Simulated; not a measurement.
Saddle point of CH₅ClInN, closed shell (CH₅ClInN ([CH3][In]([NH2])[Cl]) → CH₂ClIn ([CH2][In][Cl]) + NH₃ (still joined by a long In–N bond); bonds formed: N2–H4; bonds broken: C3–H4; bonds weakened to dative contacts: In1–N2), PBE0-D4/def2-TZVP structure:

```
9
angstrom
In -0.9236 0.3352 0.7746
N 1.2848 0.0948 0.3277
C -0.8066 -0.4519 -1.1884
H 0.6148 -0.2871 -0.6760
Cl -1.2589 1.1951 2.9040
H 1.8845 0.9001 0.1832
H 1.8420 -0.6165 0.7888
H -1.2957 0.2385 -1.8858
H -1.3415 -1.4081 -1.2282
```

Energies are electronic, without zero-point energy. Barriers and step energies count from the start structure reached by relaxing down the imaginary mode; all methods use the PBE0-D4 structures, on which another method's saddle can fall below an end. Computed with an electronic-structure code (basis: def2-TZVPP, with def2-QZVPP for the basis limit); correlated methods freeze the cores. Filled d shells of the heavier atoms are correlated. Core potentials replace the inner electrons of the atoms past krypton. The def2 sets are not built for correlating such inner shells, so the correlated values are less sure here. B3LYP uses VWN-RPA correlation. Extrapolation: Hartree–Fock as exp(−7.88 √X), correlation as X^−2.97.

| method | barrier (kcal/mol) | step energy (kcal/mol) |
| --- | --- | --- |
| SPW92 | ? | 37.83 |
| PBE-D4 | 51.31 | 36.75 |
| BLYP-D4 | 52.42 | 35.05 |
| r2SCAN-D4 | 55.57 | 39.01 |
| B97M-V | 57.39 | 37.98 |
| PBE0-D4 | 57.15 | 41.06 |
| B3LYP-D4 | ? | 38.75 |
| r2SCAN0-D4 | 59.53 | 42.02 |
| BHLYP-D4 | 63.87 | 43.43 |
| CAM-B3LYP-D4 | 61.51 | 43.47 |
| wB97X-V | 63.42 | 45.92 |
| wB97M-V | 61.41 | 43.36 |
| B2PLYP | ? | 39.56 |
| PBE-QIDH | 61.09 | 43.22 |
| RPA on PBE | 58.34 | 37.87 |
| HF | 74.30 | 48.63 |
| MP2 | 59.41 | 40.27 |
| CCSD | 63.38 | 41.81 |
| CCSD(T) | 60.37 | 39.45 |

Question: Fill in the withheld barriers. (To be estimated.)

Answer: The calculation gives: SPW92 48.92; B2PLYP 58.95; B3LYP-D4 57.17 kcal/mol. Each is the energy of the saddle less that of the start structure, by the same method.

For comparison, the barrier by CCSD(T) at an estimated basis limit (MP2 extrapolated from triple and quadruple zeta, plus CCSD(T) − MP2 in triple zeta) is 60.35 kcal/mol.

The T1 diagnostic stays at or below 0.016. The restricted Hartree–Fock reference is unstable towards an unrestricted one at one or more of these structures. A large double-excitation amplitude points to some diradical character; no triplet was computed.

Labels in which every atom is bracketed show which atoms are joined, not bond orders.

For scale, one of the runs: CCSD(T)/def2-TZVPP, 224 basis functions, launched by `dft run in.yaml --threads 4 --pin off --events-out ev --progress --plain --max-ram 9574MiB`. The run took 2.1 min on 4 CPU threads of an Arm Neoverse V2 (shared host), with 3.9 GiB of host memory at its peak.
